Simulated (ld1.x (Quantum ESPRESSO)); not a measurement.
# How hard is this Tm (Z = 69) PAW potential?

thulium (Tm), PAW, made with ld1.x (Quantum ESPRESSO) 7.5 (PBEsol, scalar-relativistic). Core [Kr] 4d10, reference 4f13 5s2 5p6 5d0 6s1 6p1. Waves: 5s (bound): rcut 1.80, rcutus 2.10 bohr; 6s (bound): rcut 1.80, rcutus 2.10 bohr; 5p (bound): rcut 2.00, rcutus 2.45 bohr; 6p (bound): rcut 2.00, rcutus 2.45 bohr; 5d (bound, empty): rcut 1.60, rcutus 2.15 bohr; 5d channel at 0.3 Ry: rcut 1.60, rcutus 2.15 bohr; 4f (bound): rcut 1.05, rcutus 1.30 bohr; 4f channel at 4.65 Ry: rcut 1.05, rcutus 1.30 bohr. Local part: all-electron potential smoothed inside 1.95 bohr (lloc = -2). Core correction: Bessel-smoothed model core, default radius (core density twice the valence density). Augmentation charge: BESSEL, radius 0.80 bohr.

The pseudo-atom Hamiltonian at the reference potential is diagonalised in spherical Bessel functions j_l(qr) that vanish at 20 bohr, with q² up to the cutoff. All-electron valence levels (Ry): 5s -4.0449, 6s -0.3494, 5p -2.0972, 6p -0.1316, 5d -0.1376, 4f -0.3446.

Question: How do the lowest levels (Ry) of each channel move with the cutoff, and are there ghosts?

Answer:

| cutoff (Ry) | s #1 | s #2 | s #3 | p #1 | p #2 | d #1 | f #1 | f #2 | Σ f·Δε (mRy) |
| --- | --- | --- | --- | --- | --- | --- | --- | --- | --- |
| 8 | -4.0210 | -0.3232 | -0.0198 | -2.0690 | -0.1108 | -0.0806 | 0.0771 | 0.1860 | 5746.2 |
| 15 | -4.0445 | -0.3426 | -0.0235 | -2.0969 | -0.1240 | -0.1303 | 0.0771 | 0.1860 | 5499.6 |
| 30 | -4.0449 | -0.3493 | -0.0247 | -2.0972 | -0.1314 | -0.1375 | 0.0771 | 0.1859 | 5482.6 |
| 45 | -4.0449 | -0.3494 | -0.0247 | -2.0972 | -0.1316 | -0.1376 | -0.0080 | 0.0774 | 4376.8 |
| 70 | -4.0449 | -0.3494 | -0.0247 | -2.0972 | -0.1316 | -0.1376 | -0.3347 | 0.0771 | 128.7 |
| 100 | -4.0449 | -0.3494 | -0.0247 | -2.0972 | -0.1316 | -0.1376 | -0.3434 | 0.0771 | 16.4 |
| 160 | -4.0449 | -0.3494 | -0.0247 | -2.0972 | -0.1316 | -0.1376 | -0.3445 | 0.0771 | 1.7 |
| 230 | -4.0449 | -0.3494 | -0.0247 | -2.0972 | -0.1316 | -0.1376 | -0.3446 | 0.0771 | 0.4 |
| 400 | -4.0449 | -0.3494 | -0.0247 | -2.0972 | -0.1316 | -0.1376 | -0.3446 | 0.0771 | 0.0 |

Result: no extra level below or beside the all-electron valence levels (s, p, d, f tested); 10 mRy is reached at 110 Ry and 1 mRy at 180 Ry.

Test run stopped at test 4 of 7 (negative rho).

The calculation behind this took 3.5 s on one thread (processor not recorded).
